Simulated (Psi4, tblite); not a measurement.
Interaction energy of C3H6O ··· H6Si2 (SMILES CC(C)=O and [SiH3][SiH3]). Monomers: optimised at B3LYP-D3(BJ) (def2-TZVP), held rigid. Orientation: lowest of the rigid-body minima from ten starts at GFN2-xTB. The monomers approach along the line of their centres of mass (distance R); nothing else relaxes. The table gives interaction energies.

| R / Å | A | B |
|---|---|---|
| 3.45 | 24.51 | 3.26 |
| 3.59 | 10.47 | -5.50 |
| 3.81 | -2.32 | -11.75 |
| 4.02 | -7.78 | -12.96 |
| 4.20 | -9.44 | -12.30 |
| 4.39 | -9.54 | -10.92 |
| 4.70 | -8.12 | -8.35 |
| 5.00 | -6.31 | -6.25 |
| 5.54 | -3.69 | -3.70 |
| 6.18 | -1.94 | -2.03 |
| 7.23 | -0.76 | -0.84 |
| 8.50 | -0.30 | -0.36 |

Energies in kJ/mol.

**Question.** Match the curves with the methods tblite with GFN2-xTB; SAPT0/jun-cc-pVDZ, frozen core (Psi4).

**Answer.** A is SAPT0/jun-cc-pVDZ; B is GFN2-xTB.
